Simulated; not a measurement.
Results of a calculation; reference values are marked as such.
Problem. These are the eigenvalues of the occupied orbitals of an atom or ion with whole-number occupations (hartree). Code: a radial shooting solver on a logarithmic mesh with Libxc functionals. Model: scalar-relativistic Kohn-Sham, SCAN, spin-polarised, spherical densities, finite nucleus; meta-GGA in the generalised Kohn-Sham scheme; Fermi nuclear charge, rms radius of each element as measured or else 0.836 A^(1/3) + 0.57 fm.

1s up: -3854.811
1s down: -3854.800
2s up: -729.0781
2s down: -729.0713
2p up: -618.1967
2p down: -618.1863
3s up: -198.6834
3s down: -198.6754
3p up: -167.3647
3p down: -167.3553
3d up: -138.2633
3d down: -138.2526
4s up: -65.87146
4s down: -65.86092
4p up: -55.50211
4p down: -55.49319
4d up: -44.38303
4d down: -44.36787
4f up: -32.43329
4f down: -32.41072
5s up: -29.54198
5s down: -29.36424
5p up: -25.90149

Which element is it, and in what charge state? The configuration may be excited. Open shells, if any, are filled with parallel spins first.

Solution. Z = 88, radium, charge +25: Ra25+ in [Kr] 4d10 4f14 5s2 5p1. The list shows which subshells hold electrons but not how many an open one holds; the 1s level, -3854.8 hartree, gives Z - s = 87.8 by -(Z - s)^2/2, which with screening and relativity narrows Z to a few neighbours, and the depths of the outer levels then fix element, charge and occupations together.

Time and hardware: the calculation behind this took 0.21 s of wall time on one thread (processor not recorded).
